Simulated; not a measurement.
Question: The mean radii <r> (bohr) of the occupied orbitals of an atom or ion are listed with their occupations. All-electron calculation, scalar-relativistic Kohn-Sham, BLYP, spin-unpolarised, spherical densities, finite nucleus; Fermi nuclear charge, rms radius of each element as measured or else 0.836 A^(1/3) + 0.57 fm. Program: a radial shooting solver on a logarithmic mesh with Libxc functionals.

| orbital | occ. | <r> |
|---|---|---|
| 1s | 2 | 0.01260 |
| 2s | 2 | 0.05284 |
| 2p | 6 | 0.04999 |
| 3s | 2 | 0.1365 |
| 3p | 6 | 0.1419 |
| 3d | 10 | 0.1295 |
| 4s | 2 | 0.2939 |
| 4p | 6 | 0.3188 |
| 4d | 10 | 0.3298 |
| 4f | 14 | 0.3213 |
| 5s | 2 | 0.6003 |
| 5p | 6 | 0.6774 |
| 5d | 10 | 0.7819 |
| 6s | 2 | 1.277 |
| 6p | 6 | 1.536 |
| 5f | 6 | 1.073 |

Name the element and its charge.

Answer: Z = 97, berkelium, charge +5: Bk5+ in [Rn] 5f6. The 1s radius gives Z: for a bare nucleus <r> = (2 gamma + 1)/(2Z) with gamma = sqrt(1 - (Z/c)^2), 0.01244 bohr for Z = 97, and screening makes it slightly larger (0.01260 here). The occupations add up to 92, and the charge is Z minus that.

Cost: the run behind this took 0.17 s of wall time on one thread (processor not recorded).
